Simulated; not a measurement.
Q: Valence configurations of Hs II (all share [Rn]). All-electron calculation, scalar-relativistic Kohn-Sham, r2SCAN, spin-polarised, spherical densities, finite nucleus; open shells are filled with parallel spins first (spin-orbit coupling, left out, can overturn this in heavy ions); meta-GGA in the generalised Kohn-Sham scheme; Fermi nuclear charge, rms radius 5.97 fm (estimated from 0.836 A^(1/3) + 0.57 fm). Program: a radial shooting solver on a logarithmic mesh with Libxc functionals. Order these by energy: 5f13 6d6 7s1 7p1; 5f13 6d5 7s2 7p1; 5f14 6d7; 5f13.5 6d5.5 7s2; 5f14 6d5 7p2; 5f14 6d5 7s2; 5f14 6d5 7s0.5 7p1.5; 5f12.5 6d6.5 7s2; 5f13 6d6 7s2; 5f14 6d5 7s1 7p1.

A: From the lowest, in eV above it: 5f14 6d5 7s2 0.000; 5f14 6d5 7s1 7p1 5.719; 5f14 6d7 7.109; 5f14 6d5 7s0.5 7p1.5 10.746; 5f14 6d5 7p2 15.772; 5f13.5 6d5.5 7s2 21.234; 5f13 6d6 7s2 43.443; 5f13 6d5 7s2 7p1 49.867; 5f13 6d6 7s1 7p1 50.185; 5f12.5 6d6.5 7s2 66.632. NIST lists [Rn] 5f14 6d5 7s2 as the ground configuration; this level of theory agrees among the configurations tried. The energies are those of spherical high-spin densities, not of single terms.

Cost: 10 timed runs behind this took 0.37 to 0.49 s of wall time each (median 0.43 s), on one thread (processor not recorded).
